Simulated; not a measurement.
W4+, configuration [Xe] 4f14 5d2.

Calculated with a radial shooting solver on a logarithmic mesh with Libxc functionals: Dirac Kohn-Sham, PBE, spin-unpolarised, spherical densities, finite nucleus; open shells are shared between the two j in proportion to 2j + 1; Fermi nuclear charge, rms radius 5.3658 fm.

Energy parts (hartree):
part                       energy
total                 -16160.1226
kinetic                18198.6147
electron-nucleus      -40246.9755
Hartree                 6212.0154
exchange-correlation    -323.7771

Orbitals (lengths in bohr, moments of r in powers of bohr; r(90%) holds 90 % of the orbital's charge):
orbital  occ.  eigenvalue (hartree)  r(90%)
1s1/2       2             -2550.978  0.0334
2s1/2       2             -441.3464   0.120
2p1/2       2             -422.2085   0.106
2p3/2       4             -372.4982   0.116
3s1/2       2             -102.8697   0.295
3p1/2       2             -94.32554   0.287
3p3/2       4             -83.57604   0.307
3d3/2       4             -69.15822   0.280
3d5/2       6             -66.82032   0.286
4s1/2       2             -22.48945   0.646
4p1/2       2             -18.94201   0.662
4p3/2       4             -16.45140   0.709
4d3/2       4             -10.61789   0.757
4d5/2       6             -10.15894   0.774
4f5/2       6              -2.86021   0.993
4f7/2       8              -2.77769    1.01
5s1/2       2              -4.47843    1.52
5p1/2       2              -3.41448    1.68
5p3/2       4              -3.03901    1.81
5d3/2     0.8              -1.62119    2.46
5d5/2     1.2              -1.58133    2.52

The highest occupied level is 5d5/2 at -43.030 eV. The density falls to 0.001 e/bohr^3 at r = 3.16 bohr. Summed over all electrons, <r^2> = 31.23 bohr^2, which gives a Langevin (diamagnetic) susceptibility term of -24.7 x 10^-6 cm^3/mol.

Time and hardware: the calculation behind this took 0.18 s on one thread (processor not recorded).
